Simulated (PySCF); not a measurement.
A mixed set of molecules. The calculation used TDDFT CAM-B3LYP/def2-SVPD, vertical, gas phase, core orbitals frozen in the response in PySCF 2.14.0, density-fitted response routines. Geometries: GFN2-xTB; one conformer of each isolated species. Triplets are in the Tamm–Dancoff approximation. Ions are computed without counter-ions or solvent.

Question: Rank by computed HOMO–LUMO gap, highest first.
A. `F/C=P\C1=CC=CC=C1F`
B. `C#C/C(C=C)=C(/C)C#N`
C. `FCC(F)(F)C(F)(F)F`
D. `Cc1ccc(C#N)cc1`
E. `C#CCN(C)C`
F. `N=C1CCCC1`
G. `[H]/N=C/C/C=C/C`
H. `FC(F)c1ccc[s+]c1`

Answer: C (13.07 eV), F (9.59 eV), G (9.29 eV), E (9.14 eV), D (8.30 eV), H (8.00 eV), A (7.58 eV), B (6.83 eV).

```tsv
SMILES	gap (eV)	S1 (eV)	first f ≥ 0.01 (nm)	HOMO (eV)	T1 (eV)	S1 mainly
FCC(F)(F)C(F)(F)F	13.07	9.36	132	-11.95	8.85	H→L+1 (51%)
N=C1CCCC1	9.59	5.18	179	-8.48	4.49	H→L (93%)
[H]/N=C/C/C=C/C	9.29	5.22	189	-8.50	4.34	H-1→L (51%)
C#CCN(C)C	9.14	6.13	202	-7.82	5.50	H→L (85%)
Cc1ccc(C#N)cc1	8.30	5.25	220	-8.70	3.76	H-1→L (50%)
FC(F)c1ccc[s+]c1	8.00	4.92	252	-15.15	3.53	H→L (86%)
F/C=P\c1ccccc1F	7.58	4.79	259	-8.30	2.70	H→L (74%)
C#C/C(C=C)=C(/C)C#N	6.83	4.58	271	-8.21	2.44	H→L (95%)
```

H and L stand for HOMO and LUMO.

- `FCC(F)(F)C(F)(F)F`: Löwdin shares by element: HOMO fluorine 33% or more, carbon 32% or more (atoms not listed hold the other 36%); LUMO carbon 28% or more, hydrogen 25%, fluorine 12% or more (atoms not listed hold the other 35%).
- `N=C1CCCC1`: Löwdin shares by element: HOMO nitrogen 56%, carbon 22% or more, hydrogen 8% or more; LUMO carbon 45% or more, nitrogen 24% (atoms not listed hold the other 30%).
- `[H]/N=C/C/C=C/C`: Löwdin shares by element: HOMO carbon 58% or more, nitrogen 14% (atoms not listed hold the other 28%); LUMO carbon 49% or more, nitrogen 24% (atoms not listed hold the other 27%).
- `C#CCN(C)C`: Löwdin shares by element: HOMO nitrogen 58%, carbon 23% or more (atoms not listed hold the other 19%); LUMO carbon 48% or more (atoms not listed hold the other 52%).
- `Cc1ccc(C#N)cc1`: Löwdin shares by element: HOMO carbon 46% or more, nitrogen 13% (atoms not listed hold the other 41%); LUMO carbon 45% or more, nitrogen 11% (atoms not listed hold the other 44%).
- `FC(F)c1ccc[s+]c1`: Löwdin shares by element: HOMO carbon 77% or more (atoms not listed hold the other 23%); LUMO carbon 56% or more, sulfur 25% (atoms not listed hold the other 19%).
- `F/C=P\c1ccccc1F`: Löwdin shares by element: HOMO carbon 44% or more, phosphorus 22% (atoms not listed hold the other 34%); LUMO carbon 38% or more, phosphorus 31%, fluorine 7% or more (atoms not listed hold the other 25%).
- `C#C/C(C=C)=C(/C)C#N`: Löwdin shares by element: HOMO carbon 47% or more, nitrogen 10% (atoms not listed hold the other 43%); LUMO carbon 51% or more, nitrogen 10% (atoms not listed hold the other 39%).

Timing: 8 timed runs behind this (TDDFT CAM-B3LYP/def2-SVPD; inputs of 11 to 16 atoms) took 32 s to 1.9 min of wall time each (median 50 s), on one thread of Arm Neoverse N1 (where recorded). Some hosts were shared with other jobs, which can slow a run.
